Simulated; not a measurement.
Values are calculated unless marked as measured or tabulated.
Task: All-electron atom: Pa4+ in [Rn] 5f1 (the NIST ground configuration). Level of theory: scalar-relativistic Kohn-Sham, r2SCAN, spin-unpolarised, spherical densities, finite nucleus; meta-GGA in the generalised Kohn-Sham scheme; Fermi nuclear charge, rms radius 5.6995 fm (a radial shooting solver on a logarithmic mesh with Libxc functionals). Some entries of the table are withheld. Estimate them.

orbital,occ.,eigenvalue (eV),<r> (bohr)
1s,2,-113055.3,0.01388
2s,2,-21118.06,(1)
2p,6,(2),0.05413
3s,2,-5354.792,0.1502
3p,6,-4378.234,0.1542
3d,10,-3512.273,(3)
4s,2,-1391.330,0.3258
4p,6,-1070.959,0.3502
4d,10,-741.1634,0.3640
4f,14,-390.4054,(4)
5s,2,(5),0.6835
5p,6,(6),0.7676
5d,10,-132.4091,0.9029
6s,2,-82.2721,1.487
6p,6,-57.2270,1.765
5f,1,-37.3386,1.381

Result: 
(1) 2s <r> (bohr): 0.05826
(2) 2p eigenvalue (eV): -17623.48
(3) 3d <r> (bohr): 0.1403
(4) 4f <r> (bohr): 0.3623
(5) 5s eigenvalue (eV): -336.8571
(6) 5p eigenvalue (eV): -238.6168

Run time: the calculation behind this took 0.14 s on one thread (processor not recorded).
